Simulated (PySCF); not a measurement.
Ionisation energy of Po²⁺ by level of theory

Po²⁺ [Xe] 4f14 5d10 6s2 6p2 (3P) → Po³⁺ [Xe] 4f14 5d10 6s2 6p1 (2P), as a difference of total energies. Computed with PySCF 2.14 in x2c-TZVPPall (11s7p6d3f, 83 functions), with the spin-free X2C one-electron Hamiltonian (Gaussian nucleus). Correlated levels: valence: [Xe] 4f14 5d10 frozen. The calculations carry no spin-orbit coupling.

```csv
method,ionisation energy (eV)
UHF,25.652
MP2 (valence),25.919
SCS-MP2 (valence),25.863
CCSD (valence),25.956
CCSD(T) (valence),25.968
```

Task: How much does correlation contribute at CCSD(T) (valence)?

Result: 25.968 − (25.652) = 0.316 eV, measured against UHF.

Spin-orbit coupling is strong in these open shells (close to jj coupling). The scalar numbers leave it out and a first-order estimate fails, so it can dominate the gap to the real levels.

Errors of the correlated levels include the incompleteness of this basis and the frozen core.

For comparison: 27.3 ± 0.7 eV (semi-empirical (NIST evaluation); NIST Atomic Spectra Database, ionization energies).
